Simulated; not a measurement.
Relaxation of C2H7ClSi2 (12 atoms, charge 0, multiplicity 1), to a largest force component of 0.015 eV/Å in at most 40 steps.

Theory: RKS PBE/6-31G.

```xyz
12
Properties=species:S:1:pos:R:3:forces:R:3
Si -1.584 1.025 0.592 -0.81 1.91 -0.21
Si 0.512 0.279 0.888 0.77 0.61 1.13
C 0.832 -1.148 -0.215 0.83 -1.04 -0.19
C 1.153 -1.169 -1.523 -0.80 -1.67 1.93
Cl 1.077 0.160 -2.596 0.07 2.07 -1.44
H -1.920 2.205 1.518 0.11 -0.25 -0.10
H -1.812 1.564 -0.805 0.05 -0.08 -0.05
H -2.582 0.004 0.835 -0.81 -0.94 0.21
H 0.686 -0.153 2.338 -0.03 -0.10 -0.13
H 1.520 1.356 0.677 0.22 0.38 -0.12
H 0.890 -2.087 0.364 -0.01 -0.10 -0.57
H 1.303 -2.091 -2.040 0.41 -0.79 -0.47
```

Problem. Where does it end, and by what steps?

Solution. The forces met the threshold. Limits of this set-up: no polarisation functions. After 7 steps the energy has fallen by 0.445 eV; Cl5 moved furthest, 0.17 Å.

```
step  energy less start (eV)  largest force component (eV/Å)  accepted
   0                  0.0000                           2.070       yes
   1                 -0.2450                           1.587       yes
   2                 -0.3805                           1.462       yes
   3                 -0.4289                           0.927       yes
   4                 -0.4355                           0.328       yes
   5                 -0.4442                           0.053       yes
   6                 -0.4442                           0.017       yes
   7                 -0.4445                           0.007       yes
```

```xyz
12
Properties=species:S:1:pos:R:3
Si -1.676 1.102 0.602
Si 0.538 0.301 0.898
C 0.892 -1.230 -0.191
C 1.149 -1.251 -1.506
Cl 1.202 0.256 -2.539
H -1.936 2.266 1.538
H -1.907 1.565 -0.819
H -2.677 0.009 0.919
H 0.721 -0.133 2.339
H 1.535 1.401 0.603
H 0.880 -2.209 0.307
H 1.355 -2.132 -2.116
```

Whether the end is a true minimum wasn't checked by a vibrational analysis.

The run took 50 s on 1 thread of Intel(R) Xeon(R) Platinum 8488C (Sapphire Rapids), with other jobs on the host, peak memory 0.17 GiB.
